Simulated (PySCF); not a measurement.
This PySCF input asks for the NMR shieldings of `InChI=1S/C5H7F2GeSi/c6-5(7)4-2-1-3-8-9-4/h1-3,5,9H,8H2/q+1`; the geometry comes from GFN2-xTB.

```python
import basis_set_exchange as bse
import numpy as np
from pyscf import gto, dft
from pyscf.prop import nmr

atoms = """
F    -2.709616   -1.666107    0.247409
C    -2.482085   -0.365130   -0.058878
F    -2.861422   -0.226359   -1.353671
C    -0.997078   -0.105016    0.031057
C    -0.515482    0.856102    0.850722
C     0.845519    1.278009    1.093631
C     1.987313    0.838185    0.541103
Ge    2.232014   -0.560271   -0.811253
Si   -0.021655   -1.241664   -1.093079
H    -3.122621    0.266364    0.570315
H    -1.245624    1.412396    1.430202
H     0.920256    2.069652    1.830916
H     2.905502    1.309966    0.873632
H     2.818482    0.003239   -2.069268
H     3.106636   -1.659981   -0.291827
H    -0.867739   -2.200442   -1.802421
"""
names = dict.fromkeys(["F", "C", "Ge", "Si", "H"], "pcSseg-1")
basis = {el: gto.basis.parse(bse.get_basis(n, elements=[el], fmt="nwchem")) for el, n in names.items()}
mol = gto.M(atom=atoms, basis=basis, charge=1, verbose=0)
mf = dft.RKS(mol, xc="PBE0")
mf.grids.level = 2
mf.grids.alignment = dft.numint.BLKSIZE   # the property module wants whole blocks of grid points
mf.conv_tol = 1e-9
mf.kernel()

calc = nmr.RKS(mf)   # GIAO
C = mf.mo_coeff
Co = C[:, mf.mo_occ > 0]
resp = mf.gen_response(singlet=True, hermi=2)
def vind(x):   # induced exchange potential for any number of trial vectors
    d = np.einsum("pi,xij,qj->xpq", C, 2 * x.reshape(-1, C.shape[1], Co.shape[1]), Co, optimize=True)
    return np.einsum("xpq,pi,qj->xij", resp(d - d.transpose(0, 2, 1)), C, Co, optimize=True).ravel()
mo1, _ = nmr.rhf.solve_mo1(calc, with_cphf=vind)
sigma = calc.kernel(mo1)
for i, s in enumerate(sigma):   # ppm
    print("%2d %-2s %9.2f" % (i, mol.atom_pure_symbol(i), np.trace(s) / 3))
```

**Question.** What are the results?

**Answer.** 
```
 0 F     271.78
 1 C      65.09
 2 F     267.56
 3 C      15.48
 4 C      22.95
 5 C      37.41
 6 C      21.29
 7 Ge   1573.20
 8 Si    -39.95
 9 H      24.96
10 H      23.29
11 H      23.54
12 H      23.48
13 H      26.38
14 H      26.42
15 H      21.73
```

These numbers come from an equivalent density-fitted implementation of the same equations, which agrees with the script to about 0.01 ppm for H and up to a few tenths of a ppm for heavy atoms, so last digits may differ.

Relativistic effects, spin–orbit coupling among them, are left out; they matter for Ge and for the light atoms bonded to it.

Size and cost of the density-fitted run: 219 basis functions, 51 s wall time on 1 thread of an Arm Neoverse V1, shared host; peak memory 1 GiB.
